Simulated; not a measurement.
Reactions of `FCOC(F)C(F)F`.

Isolated molecules relaxed with PBE0-D4/def2-TZVP; ΔE leaves out vibrations. CCSD(T)/CBS is the MP2 limit (def2-TZVPP, def2-QZVPP) plus CCSD(T) − MP2 in def2-TZVPP, frozen cores. This one scheme is used for every species. Functionals use def2-TZVPP. One conformer a species, not always the lowest.

| reaction | ωB97M-V (kcal/mol) | r2SCAN-D4 (kcal/mol) | HF/CBS(def2) (kcal/mol) | MP2/CBS(def2) (kcal/mol) |
| --- | --- | --- | --- | --- |
| `FCOC(F)C(F)F` + ethanol → `CCOC(F)F` + `FCOCF` | -3.5 | -4.2 | -5.4 | -3.0 |
| `FCOC(F)C(F)F` + H₂ → `COC(F)C(F)F` + H–F | -15.0 | -14.0 | -16.2 | -18.8 |
| `FCOC(F)C(F)F` + `FC(F)C(F)F` → `FC(F)C(F)C(F)(F)C(F)F` + `OCF` | -2.1 | -1.7 | 3.3 | -2.4 |
| `FCOC(F)C(F)F` + HCl → `FC(F)Cl` + `FCOCF` | 7.8 | 6.7 | 8.8 | 7.5 |
| `FCOC(F)C(F)F` + CH₄ → `CC(F)OCF` + difluoromethane | 0.7 | 1.0 | -0.5 | -0.8 |
| `FCOC(F)C(F)F` + CH₃OH → `COC(F)C(F)F` + `OCF` | -2.2 | -2.5 | -1.8 | -2.3 |

Task: Give the CCSD(T)/CBS values in the same order. (Estimate.)

Result: The calculation gave: -2.9, -17.7, -2.1, 8.4, -0.2, -2.1 kcal/mol.

Largest T1 diagnostic: 0.012, for `FC(F)C(F)C(F)(F)C(F)F`.

Wall times of runs on species here: PBE0-D4/def2-TZVP vibrational analysis (15 runs), 0.15 s to 3.5 min each. They ran on 2 to 8 threads of AMD EPYC 7R13 or Arm Neoverse V2 (where recorded), plus one NVIDIA H100 GPU for one of the runs. Some shared hosts and GPUs; development build.
